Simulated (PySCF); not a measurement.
Species: C7H11BO.
Geometry (PBE0-D3(BJ)/def2-SVP, Å), atoms numbered from 1 in this order:
```
atom  x, y, z in Å
C1    -2.138    2.426    0.600
C2    -1.597    1.421    1.014
C3    -0.941    0.193    1.435
C4    -1.895   -1.022    1.419
C5    -1.990   -1.449   -0.049
C6    -0.561   -1.349   -0.603
B7     0.077   -0.179    0.254
O8     1.265    0.431    0.124
C9     2.172    0.162   -0.914
H10   -2.617    3.325    0.260
H11   -0.451    0.352    2.409
H12   -2.875   -0.806    1.870
H13   -1.434   -1.831    2.012
H14   -2.640   -0.736   -0.584
H15   -2.443   -2.445   -0.168
H16    0.007   -2.271   -0.365
H17   -0.513   -1.239   -1.698
H18    3.139   -0.138   -0.482
H19    2.330    1.077   -1.506
H20    1.818   -0.637   -1.583
```

Level: PBE0/pcSseg-1 in PySCF, non-relativistic, on one gas-phase PBE0-D3(BJ)/def2-SVP geometry that isn't relaxed in the solvent. The solvent is an IEF-PCM continuum (cavity from Bondi-type radii × 1.2). Only the electrostatic response of the medium enters.

```csv
run,E − E(gas) (kcal/mol),HOMO (eV),HOMO–LUMO gap (eV),dipole (D)
gas,0.00,-7.00,7.14,2.30
P,-5.19,-7.23,7.34,3.01
Q,-4.22,-7.18,7.30,2.87
```

**Question.** The runs were made in dimethylsulfoxide and tetrahydrofuran. Which run belongs to which solvent?

**Answer.** P = dimethylsulfoxide, Q = tetrahydrofuran. The dielectric constants are 7.426 (tetrahydrofuran), 46.83 (dimethylsulfoxide), and the energy falls further as ε rises. In this model the ground state sees the solvent through ε alone.

**Question.** How constant is the ratio of the lowering to (ε − 1)/(2ε + 1)?

**Answer.** 
```json
{"solvent": "tetrahydrofuran", "(ε − 1)/(2ε + 1)": "0.405", "E − E(gas) (kcal/mol)": "-4.22", "ratio (kcal/mol)": "-10.4", "polarisation term (kcal/mol)": "-4.71"}
{"solvent": "dimethylsulfoxide", "(ε − 1)/(2ε + 1)": "0.484", "E − E(gas) (kcal/mol)": "-5.19", "ratio (kcal/mol)": "-10.7", "polarisation term (kcal/mol)": "-5.97"}
```

The ratio changes by +3.1 % in size from tetrahydrofuran to dimethylsulfoxide. The polarisation term is half the interaction of the solute with the induced surface charges.

Time and hardware: 3 timed runs behind this (PBE0/pcSseg-1 NMR shielding; inputs of 20 atoms) took 69 to 73 s of wall time each, on one thread of Arm Neoverse N1. The hosts were shared with other jobs, which can slow a run.
